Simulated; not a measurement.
Species: Po XL. Configuration: [Kr] 4d9. Method: Dirac Kohn-Sham, PBEsol, spin-unpolarised, spherical densities, point nucleus; open shells are shared between the two j in proportion to 2j + 1; computed with a radial shooting solver on a logarithmic mesh with Libxc functionals.

Unscreened Slater integrals over Kohn-Sham orbitals (cm^-1). Large and small components are both included.

F0(4d5/2,4d5/2): 537780
F2(4d5/2,4d5/2): 273810
F4(4d5/2,4d5/2): 186340
F0(4d5/2,4d3/2): 543180
F2(4d5/2,4d3/2): 275940
G2(4d5/2,4d3/2): 274180
G4(4d5/2,4d3/2): 186660
F0(4d5/2,4p3/2): 534650
F2(4d5/2,4p3/2): 273260
G1(4d5/2,4p3/2): 337310
G3(4d5/2,4p3/2): 216630
F0(4d5/2,4p1/2): 554090
G3(4d5/2,4p1/2): 225190
F0(4d3/2,4d3/2): 548830
F2(4d3/2,4d3/2): 278510
F0(4d3/2,4p3/2): 539860
F2(4d3/2,4p3/2): 274860
G1(4d3/2,4p3/2): 334900
G3(4d3/2,4p3/2): 215750
F0(4d3/2,4p1/2): 560140
G1(4d3/2,4p1/2): 360550
F0(4p3/2,4p3/2): 533140
F2(4p3/2,4p3/2): 276950
F0(4p3/2,4p1/2): 551840
G2(4p3/2,4p1/2): 276310
F0(4p1/2,4p1/2): 573820

The run behind this took 0.15 s on one thread (processor not recorded).
